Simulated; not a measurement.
Species: Nb6+. Configuration: [Ar] 3d10 4s1.75 4p5 5s0.25 (fractional occupations, a model configuration). Method: scalar-relativistic Kohn-Sham, PBE, spin-unpolarised, spherical densities, point nucleus; computed with a radial shooting solver on a logarithmic mesh with Libxc functionals.

Unscreened Slater integrals over Kohn-Sham orbitals (cm^-1).

F0(5s,5s): 85170
F0(5s,4p): 103310
G1(5s,4p): 9981.6
F0(5s,4s): 104720
G0(5s,4s): 6834.8
F0(5s,3d): 115660
G2(5s,3d): 4358.8
F0(4p,4p): 165240
F2(4p,4p): 87882
F0(4p,4s): 171600
G1(4p,4s): 117310
F0(4p,3d): 212240
F2(4p,3d): 51306
G1(4p,3d): 16882
G3(4p,3d): 16310
F0(4s,4s): 178940
F0(4s,3d): 226680
G2(4s,3d): 19531
F0(3d,3d): 463920
F2(3d,3d): 228020
F4(3d,3d): 144760

Derived for the open shells (J is the average intra-shell exchange parameter used in DFT+U). 4p: J = F2/5 = 17580 cm^-1.

The run behind this took 0.1 s on one thread (processor not recorded).
